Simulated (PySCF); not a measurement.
# GeH4: a base run and its variants

Base input, run as `OMP_NUM_THREADS=1 python input.py` with PySCF 2.14:

```python
from pyscf import gto, scf, mp

mol = gto.M(
    atom='Ge 0 0 0; H 1.2904 0 0.9125; H -1.2904 0 0.9125; H 0 1.2905 -0.9125; H 0 -1.2904 -0.9125',
    basis='jorge-dzp',
    charge=0,
    spin=0,
    verbose=4,
)
mf = scf.RHF(mol)
mf.kernel()
mp.MP2(mf, frozen=9).kernel()
mf.dip_moment()
print('orbital energies (hartree):', mf.mo_energy[..., max(0, mol.nelec[1]-3):mol.nelec[0]+3].round(4))
```

Base result: E(SCF) = -2077.598628 Eh, 8 cycles, E(MP2) − E(SCF) = -0.38252 Eh, μ(SCF) = 0.00 D. 

Run time: 2.2 s on 1 thread of Arm Neoverse N1 (shared host), peak memory 0.14 GiB.

Each row names what differs from the base; energies in brackets are changes from the base.

| change | result | wall time (s) |
| --- | --- | --- |
| basis set: jorge-dzp → ano-rcc-vdzp; spin-free X2C: off → on | E(SCF) = -2099.399774 Eh, 7 cycles, E(MP2) − E(SCF) = -0.29590 Eh, μ(SCF) = 0.00 D | 6 |
| electric field along z (a.u.): none → 0.2 [unsound on purpose] [may be another electronic state] | E(SCF) = -2078.216252 Eh (-16.8064 eV), 9 cycles, E(MP2) − E(SCF) = -0.37979 Eh, μ(SCF) = 15.97 D | 2.1 |
| basis set: jorge-dzp → 6-31g(3d) [unsound on purpose] | stops with BasisNotFoundError (Basis set not found for Ge in 6-31g(3d)) | 1.2 |
| geometry: coordinates × 1.03 → coordinates × 0.5 [unsound on purpose] | E(SCF) = -2074.437894 Eh (+86.0079 eV), 8 cycles, E(MP2) − E(SCF) = -0.48906 Eh, μ(SCF) = 0.00 D | 2 |
| spin (2S): 0 → 2; SCF type: RHF → UHF [a high spin state] | E(SCF) = -2077.309829 Eh (+7.8586 eV), E(MP2) − E(SCF) = -0.37244 Eh, ⟨S²⟩ = 2.004, μ(SCF) = 0.55 D | 2.7 |
| second-order solver: off → on | E(SCF) = -2077.598628 Eh (+0.0000 eV), 2 cycles, E(MP2) − E(SCF) = -0.38252 Eh, μ(SCF) = 0.00 D | 2 |
| geometry: coordinates × 1.03 → coordinates × 1.545 [stretched restricted solution, likely unstable] | E(SCF) = -2077.229275 Eh (+10.0506 eV), 9 cycles, E(MP2) − E(SCF) = -0.39901 Eh, μ(SCF) = 0.00 D | 2.1 |
| functional: none (Hartree–Fock) → o3lyp; SCF type: RHF → RKS; step after the SCF: mp2 → analyze | E(SCF) = -2079.753073 Eh, 7 cycles, μ(SCF) = 0.00 D | 4.7 |
| length unit: angstrom → bohr [unsound on purpose] | E(SCF) = -2075.365100 Eh (+60.7774 eV), 8 cycles, E(MP2) − E(SCF) = -0.47392 Eh, μ(SCF) = 0.00 D | 2.1 |
| basis set: jorge-dzp → cc-pvdz | E(SCF) = -2077.640691 Eh (-1.1446 eV), 7 cycles, E(MP2) − E(SCF) = -0.13292 Eh, μ(SCF) = 0.00 D | 1.6 |
